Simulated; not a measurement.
Reactions of C2H4FNSi (`N=C1[SiH2]C1F`).

Program: an electronic-structure code. Geometries: PBE0-D4/def2-TZVP. ΔE: electronic, gas phase. CBS: MP2 limit from def2 TZ/QZ plus the TZ coupled-cluster correction, frozen cores. This one scheme is used for every species, atoms too. Functionals use def2-TZVPP. No spin–orbit coupling; open shells (•) take unrestricted orbitals. Spin–orbit coupling would lower the free atoms: a little for C, F, Si. Each species was taken in one conformer, which may not be the lowest.

```tsv
reaction	CCSD(T)/CBS(def2) (eV)
`N=C1[SiH2]C1F` + HCl → `N=C1[SiH2]C1Cl` + H–F	-0.45
`N=C1[SiH2]C1F` → 2 C• + F• + 4 H• + N• + Si•	33.86
`N=C1[SiH2]C1F` → `C[SiH]1N=C1F`	?
`N=C1[SiH2]C1F` + `NC1(F)C=C1` → `N=C1C(F)[SiH]1F` + `NC1C=C1`	-1.65
`N=C1[SiH2]C1F` + H₂ → `N=C1C[SiH2]1` + H–F	?
`N=C1[SiH2]C1F` → `FC1=C[SiH2]N1`	-2.09
```

(1) Fill in the missing values. (Best estimate.)

Largest T1 diagnostic: 0.015, for `N=C1[SiH2]C1F`.

Results:

(1) Computed: `N=C1[SiH2]C1F` → `C[SiH]1N=C1F`: -1.74 eV; `N=C1[SiH2]C1F` + H₂ → `N=C1C[SiH2]1` + H–F: -1.40 eV.

Wall times of runs on species here (2 to 9 atoms): PBE0-D4/def2-TZVPP single point (11 runs), 0.05 to 4.3 s each; PBE0-D4/def2-TZVP vibrational analysis (10 runs), 0.15 s to 3.3 min each. They ran on 2 to 4 threads of Arm Neoverse V1 or Intel Xeon 6975P-C (where recorded). Some hosts were shared with other jobs. The program was a development build.
